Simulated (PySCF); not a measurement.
C$_{4}$H$_{5}$ (SMILES C=[C]C=C), doublet (typed; the unrestricted solution is spin-contaminated), at a GFN2-xTB geometry; HF/6-31G* run with PySCF.

A correct input:

The PySCF input:
```python
from pyscf import gto, scf

mol = gto.Mole()
mol.atom = '''
    C     0.846922    1.666202   -0.087472
    C     0.098797    0.626242    0.042347
    C    -0.689093   -0.455535    0.180704
    C    -0.314503   -1.747230   -0.104834
    H     1.478742    2.032736    0.712299
    H     0.890577    2.241590   -1.004097
    H    -1.695126   -0.277397    0.547122
    H     0.671379   -1.971071   -0.469908
    H    -0.998312   -2.563934    0.030112
'''
mol.basis = '6-31g*'
mol.charge = 0
mol.spin = 1
mol.verbose = 4
mol.build()

mf = scf.UHF(mol)
mf.kernel()
mf.analyze()
```

It converges to -154.29153 Eh.

Edit:
```diff
 mf = scf.UHF(mol)
+mf.max_cycle = 2
 mf.kernel()
```

Predict the outcome of the edited job.

max_cycle is too small for the SCF. The run doesn't converge: `SCF not converged.`.

Edit:
```diff
-mf = scf.UHF(mol)
+mf = scf.RHF(mol)
 mf.kernel()
```

Predict the outcome of the edited job.

A restricted method was typed for an open shell. The run ends without an error, but with the result of another method (restricted open-shell): -154.26798 Eh against -154.29153 Eh for the correct input (14.78 kcal/mol). Signs: <S^2> 0.75 in place of 1.06.

Edit:
```diff
 mol.spin = 1
+mol.unit = 'Bohr'
 mol.build()
```

Predict the outcome of the edited job.

unit='Bohr' was typed over coordinates in ångström. The run ends without an error, but with the wrong result: -145.72329 Eh against -154.29153 Eh for the correct input (8.57 Eh). Signs: nuclear repulsion 182.72 Eh in place of 96.69 Eh; <S^2> 0.76 in place of 1.06.

Edit:
```diff
 mol.atom = '''
-    C     0.846922    1.666202   -0.087472
-    C     0.098797    0.626242    0.042347
-    C    -0.689093   -0.455535    0.180704
-    C    -0.314503   -1.747230   -0.104834
-    H     1.478742    2.032736    0.712299
-    H     0.890577    2.241590   -1.004097
-    H    -1.695126   -0.277397    0.547122
-    H     0.671379   -1.971071   -0.469908
-    H    -0.998312   -2.563934    0.030112
+C     1.60045118    3.14866543   -0.16529888
+C     0.18669853    1.18342653    0.08002457
+C    -1.30219619   -0.86083565    0.34148162
+C    -0.59432442   -3.30178705   -0.19810736
+H     2.79441718    3.84131453    1.34605005
+H     1.68294581    4.23599150   -1.89746799
+H    -3.20332328   -0.52420500    1.03391145
+H     1.26872278   -3.72478419   -0.88799740
+H    -1.88653714   -4.84513244    0.05690419
 '''
```

What happens when this is run?

Coordinates in bohr were typed where the program reads ångström. The run doesn't converge: `SCF not converged.`.
